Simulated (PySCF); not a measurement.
Compound: C₆H₄BrNO₂.
Numbering: `[O:1]=[N+:2]([O-:3])[c:4]1[cH:5][cH:6][c:7]([Br:8])[cH:9][cH:10]1` (hydrogens: H11 on C5; H12 on C6; H13 on C9; H14 on C10)

Level of theory: PySCF, PBE0-D3(BJ)/def2-SVP geometry optimisation, gas phase.

Q: What internal coordinates does the optimisation give?

A: 
```
           bond  length (pm)          order
   O1=N2, N2–O3        121.1  double/single
          N2–C4        146.8         single
  C4–C5, C4–C10        139.1       aromatic
  C5–C6, C9–C10        139.0       aromatic
   C6–C7, C7–C9        139.7       aromatic
         C7–Br8        187.9         single
C5–H11, C10–H14        109.0         single
 C6–H12, C9–H13        109.1         single
```

Bonds in one row agree within 1 pm and their mean is given. Orders are formal, as drawn. A selection of angles:
```
    angle  degrees
 O1–N2–O3    125.3
 O1–N2–C4    117.3
 N2–C4–C5    119.1
C5–C4–C10    122.0
 C4–C5–C6    118.9
C4–C5–H11    119.3
C6–C5–H11    121.8
 C5–C6–C7    119.5
C5–C6–H12    120.5
C7–C6–H12    120.1
C6–C7–Br8    119.5
 C6–C7–C9    121.2
```

Dihedral angles: O1–N2–C4–C5 0° (synperiplanar).

N2 (nitro nitrogen) is planar (angles 125.3°, 117.3° and 117.3°, sum 360.0°, 0.00 Å off the plane of its three neighbours). Of the pairs four or more bonds apart, O3···H14 is among the closest relative to their van der Waals radii: 2.37 Å, 87 % of the sum of Bondi's values. The 6-membered ring C4–C5–C6–C7–C9–C10 has internal angles of 118.9° to 122.0°; it is planar, 0.00 Å rms from its mean plane, widest ring torsion 0°. The 10 heavy atoms lie in one plane (0.003 Å rms).

Point group: C2v (every atom within 0.08 Å of its image). Stationary, but not proved a minimum.

Cost: the PBE0-D3(BJ)/def2-SVP geometry optimisation behind this (14 atoms in its input) needed 3.1 min of wall time on one thread of Arm Neoverse V2, with a peak memory of 0.82 GiB. The host was shared, so the time is rough.
